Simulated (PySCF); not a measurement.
Screening by computed properties: pick the candidate that meets the target.

Each SMILES stands for a single optimised conformer of the isolated species, non-relativistic unless stated; the electronic structure was computed with PySCF and density fitting.

The conformers computed, where there is a choice (atom-mapped SMILES and torsion angles):
- `[F:1][C:2]([F:3])[C@@H:4]([F:5])[CH:6]1[CH2:7][S:8][CH2:9]1`: F1–C2–C4–F5 -11°, C2–C4–C6–C7 -48°
- `[CH3:1][CH2:2][C:3](=[C:4]=[O:5])[CH2:6][O:7][CH:8][F:9]`: C1–C2–C3–C4 109°, C2–C3–C6–O7 -68°, C3–C6–O7–C8 77°, C6–O7–C8–F9 52°
- `[CH2:1]=[C:2]([CH:3][CH2:4][NH2:5])[CH2:6][CH3:7]`: C1–C2–C3–C4 -1°, C2–C3–C4–N5 -165°, C1–C2–C6–C7 95°, H–N5–C4–C3 59°, H–N5–C4–C3 -60°
- `[CH3:1][CH2:2][O:3][CH:4][CH2:5][SH:6]`: C1–C2–O3–C4 78°, C2–O3–C4–C5 -156°, O3–C4–C5–S6 88°, H–S6–C5–C4 -63°

(1) Wanted: smallest rotational constant between 1 GHz and 1.5 GHz (GFN2-xTB) and isotropic g value below 2.003 (unrestricted B3LYP/pcH-1, mean-field spin–orbit), at GFN2-xTB geometries. Which candidate meets both?
A. `C=C([CH]CN)CC` [radical]
B. `CCO[CH]CS` [radical]
C. `CCC(=C=O)CO[CH]F` [radical]
D. `C1CCCCN[CH]1` [radical]
E. `F[C](F)[C@@H](F)C1CSC1` [radical]

Results:

(1) A. Computed values:
```
                         species  smallest rotational constant  isotropic g value
      CCC(=C=O)CO[CH]F [radical]                     0.813 GHz            2.00347
F[C](F)[C@@H](F)C1CSC1 [radical]                     1.071 GHz            2.00324
         C=C([CH]CN)CC [radical]                     1.147 GHz            2.00260
             CCO[CH]CS [radical]                     1.207 GHz            2.00366
          C1CCCCN[CH]1 [radical]                     1.820 GHz            2.00273
```

Timing: 5 timed runs behind this (inputs of 15 to 19 atoms) took 29 to 90 s of wall time each (median 64 s), on one thread of various AMD EPYC, Arm Neoverse and Intel Xeon processors. The hosts were shared, so the times are rough.
